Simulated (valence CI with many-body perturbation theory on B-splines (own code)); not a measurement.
Fm⁵¹⁺: M1 decay

Method: relativistic CI+MBPT: three valence electrons over a frozen Dirac-Fock core [Kr] 4d10, radial functions for each j: 7 s, 7 p, 7 d, 7 f, 4 g, 2 h, with the one-electron correlation potential Σ1, the two-electron term Σ2, the three-electron term Σ3, Breit, model QED; selected CI, second order for the rest, scaled by the run's own slope (own B-spline code, finite nucleus).

The last digits are not significant, and no measured levels were compared; by estimate large intervals hold to a few tenths of a per cent, small ones and those within an open d or f shell to about a per cent. The list stops below the first excitations out of the core.

Lines 51 to 100 of 120 in falling wavelength, among levels below 278.276 eV, chosen from the decays that carry over 1 % of a level's rate. Wavelengths and rates use the calculated energies. Weak lines are less certain than strong ones. Lines between different terms over intervals too small for the method are left out, as are lines whose strength nearly cancels. The highest levels of a list are the least certain. Branching is blank where the lifetime is uncertain.

Levels are named by their leading jj configuration (3d3/2^4 stands for four electrons in 3d with j = 3/2), which in mixed levels can hold well under half, so a name can repeat and another be missing. Letters in brackets count levels of one name in rising energy.

| λ vac (Å) | Upper | Lower | Type | A (s⁻¹) | Branch % |
| --- | --- | --- | --- | --- | --- |
| 556.5 | (4f5/2 4f7/2^2) J=11/2 [b] | (4f5/2^2 4f7/2) J=11/2 [b] | M1 | 6.53e+04 | 63.5 |
| 555.9 | (4f5/2^2 4f7/2) J=3/2 [b] | (4f5/2^3) J=5/2 | M1 | 3.31e+04 | 91.4 |
| 552.2 | (4f5/2 4f7/2^2) J=1/2 | (4f5/2^2 4f7/2) J=3/2 [b] | M1 | 9.70e+04 | 81.0 |
| 548.8 | (4f5/2 4f7/2^2) J=1/2 | (4f5/2^2 4f7/2) J=1/2 | M1 | 1.25e+04 | 10.5 |
| 540.8 | (4f5/2 4f7/2^2) J=5/2 [a] | (4f5/2^2 4f7/2) J=7/2 [b] | M1 | 1.73e+04 | 13.8 |
| 537.9 | (4f5/2 4f7/2^2) J=13/2 [b] | (4f5/2^2 4f7/2) J=11/2 [b] | M1 | 2.85e+04 | 40.4 |
| 534.1 | (4f5/2 4f7/2^2) J=15/2 | (4f5/2^2 4f7/2) J=13/2 | M1 | 6.26e+04 |  |
| 532.9 | (4f5/2 4f7/2^2) J=9/2 [b] | (4f5/2^2 4f7/2) J=7/2 [b] | M1 | 1.25e+05 | 70.7 |
| 531.0 | (4f5/2 4f7/2^2) J=7/2 [a] | (4f5/2^2 4f7/2) J=7/2 [a] | M1 | 3.45e+04 | 23.6 |
| 527.4 | (4f5/2 4f7/2^2) J=11/2 [a] | (4f5/2^2 4f7/2) J=13/2 | M1 | 9.28e+03 | 7.6 |
| 521.4 | (4f5/2 4f7/2^2) J=7/2 [a] | (4f5/2^2 4f7/2) J=5/2 [a] | M1 | 8.47e+04 | 58.0 |
| 509.9 | (4f5/2 4f7/2^2) J=3/2 [a] | (4f5/2^2 4f7/2) J=3/2 [a] | M1 | 1.57e+05 |  |
| 503.5 | (4f5/2 4f7/2^2) J=3/2 [a] | (4f5/2^2 4f7/2) J=5/2 [a] | M1 | 2.36e+04 |  |
| 501.5 | (4f7/2^3) J=9/2 | (4f5/2 4f7/2^2) J=7/2 [a] | M1 | 8.14e+04 | 30.9 |
| 498.7 | (4f5/2 4f7/2^2) J=3/2 [b] | (4f5/2^2 4f7/2) J=3/2 [b] | M1 | 5.22e+04 |  |
| 496.6 | (4f5/2 4f7/2^2) J=3/2 [b] | (4f5/2^2 4f7/2) J=5/2 [b] | M1 | 2.94e+04 |  |
| 496.0 | (4f5/2^2 4f7/2) J=7/2 [c] | (4f5/2^2 4f7/2) J=9/2 [a] | M1 | 1.00e+03 | 1.3 |
| 496.0 | (4f5/2 4f7/2^2) J=3/2 [b] | (4f5/2^2 4f7/2) J=1/2 | M1 | 1.04e+05 |  |
| 494.0 | (4f5/2 4f7/2^2) J=9/2 [a] | (4f5/2^2 4f7/2) J=9/2 [a] | M1 | 1.40e+05 | 65.5 |
| 492.5 | (4f5/2 4f7/2^2) J=13/2 [a] | (4f5/2^2 4f7/2) J=11/2 [a] | M1 | 2.30e+05 | 91.4 |
| 491.3 | (4f7/2^3) J=9/2 | (4f5/2 4f7/2^2) J=11/2 [a] | M1 | 3.15e+04 | 12.0 |
| 476.7 | (4f5/2^2 4f7/2) J=9/2 [a] | (4f5/2^3) J=9/2 | M1 | 9.68e+04 | 99.6 |
| 469.3 | (4f5/2 4f7/2^2) J=5/2 [b] | (4f5/2^2 4f7/2) J=3/2 [b] | M1 | 5.15e+04 | 18.3 |
| 469.2 | (4f5/2 4f7/2^2) J=11/2 [a] | (4f5/2^2 4f7/2) J=9/2 [a] | M1 | 7.78e+04 | 64.0 |
| 469.1 | (4f5/2 4f7/2^2) J=13/2 [b] | (4f5/2^2 4f7/2) J=15/2 | M1 | 1.04e+04 | 14.8 |
| 467.5 | (4f5/2 4f7/2^2) J=5/2 [b] | (4f5/2^2 4f7/2) J=5/2 [b] | M1 | 1.10e+05 | 39.0 |
| 466.7 | (4f7/2^3) J=9/2 | (4f5/2 4f7/2^2) J=9/2 [a] | M1 | 1.06e+05 | 40.4 |
| 464.9 | (4f7/2^3) J=9/2 | (4f5/2^2 4f7/2) J=7/2 [c] | M1 | 2.49e+04 | 9.4 |
| 464.4 | (4f5/2 4f7/2^2) J=5/2 [a] | (4f5/2^2 4f7/2) J=7/2 [a] | M1 | 3.76e+04 | 30.1 |
| 462.3 | (4f5/2 4f7/2^2) J=5/2 [a] | (4f5/2^2 4f7/2) J=3/2 [a] | M1 | 4.12e+04 | 33.0 |
| 460.2 | (4f5/2 4f7/2^2) J=7/2 [a] | (4f5/2^2 4f7/2) J=9/2 [a] | M1 | 2.35e+03 | 1.6 |
| 458.6 | (4f5/2 4f7/2^2) J=9/2 [b] | (4f5/2^2 4f7/2) J=7/2 [a] | M1 | 1.21e+04 | 6.8 |
| 458.2 | (4f7/2^3) J=15/2 | (4f5/2 4f7/2^2) J=13/2 [a] | M1 | 1.85e+05 | 71.8 |
| 457.0 | (4f5/2 4f7/2^2) J=5/2 [a] | (4f5/2^2 4f7/2) J=5/2 [a] | M1 | 1.52e+04 | 12.2 |
| 452.1 | (4f5/2 4f7/2^2) J=17/2 | (4f5/2^2 4f7/2) J=15/2 | M1 | 6.31e+04 | 97.7 |
| 450.2 | (4f5/2^2 4f7/2) J=1/2 | (4f5/2^3) J=3/2 | M1 | 7.40e+04 | 98.7 |
| 449.7 | (4f5/2^2 4f7/2) J=5/2 [b] | (4f5/2^3) J=3/2 | M1 | 4.20e+04 | 41.8 |
| 448.0 | (4f5/2^2 4f7/2) J=3/2 [b] | (4f5/2^3) J=3/2 | M1 | 1.47e+03 | 4.0 |
| 445.9 | (4f5/2 4f7/2^2) J=5/2 [c] | (4f5/2^2 4f7/2) J=7/2 [c] | M1 | 7.93e+04 |  |
| 437.6 | (4f5/2 4f7/2^2) J=9/2 [c] | (4f5/2^2 4f7/2) J=9/2 [b] | M1 | 2.71e+04 |  |
| 427.9 | (4f5/2 4f7/2^2) J=1/2 | (4f5/2^2 4f7/2) J=3/2 [a] | M1 | 9.45e+03 | 7.9 |
| 426.8 | (4f5/2 4f7/2^2) J=5/2 [b] | (4f5/2^2 4f7/2) J=7/2 [b] | M1 | 4.89e+04 | 17.4 |
| 421.9 | (4f5/2 4f7/2^2) J=7/2 [b] | (4f5/2^2 4f7/2) J=5/2 [b] | M1 | 9.33e+04 | 70.7 |
| 421.0 | (4f5/2 4f7/2^2) J=9/2 [a] | (4f5/2^2 4f7/2) J=11/2 [a] | M1 | 2.37e+04 | 11.1 |
| 419.1 | (4f5/2 4f7/2^2) J=11/2 [b] | (4f5/2^2 4f7/2) J=13/2 | M1 | 1.01e+04 | 9.9 |
| 418.8 | (4f5/2^2 4f7/2) J=7/2 [a] | (4f5/2^3) J=9/2 | M1 | 2.32e+04 | 92.3 |
| 408.5 | (4f5/2 4f7/2^2) J=13/2 [b] | (4f5/2^2 4f7/2) J=13/2 | M1 | 2.91e+04 | 41.1 |
| 402.8 | (4f5/2 4f7/2^2) J=11/2 [a] | (4f5/2^2 4f7/2) J=11/2 [a] | M1 | 2.80e+04 | 23.1 |
| 398.9 | (4f5/2 4f7/2^2) J=7/2 [c] | (4f5/2^2 4f7/2) J=9/2 [b] | M1 | 6.37e+04 | 66.3 |
| 396.8 | (4f5/2 4f7/2^2) J=9/2 [c] | (4f5/2^2 4f7/2) J=11/2 [b] | M1 | 3.85e+04 |  |

Time and hardware: the calculation behind this took 41 s (wall time) on one thread of Intel Xeon at 2.3 GHz. The host was shared, so the time is rough.
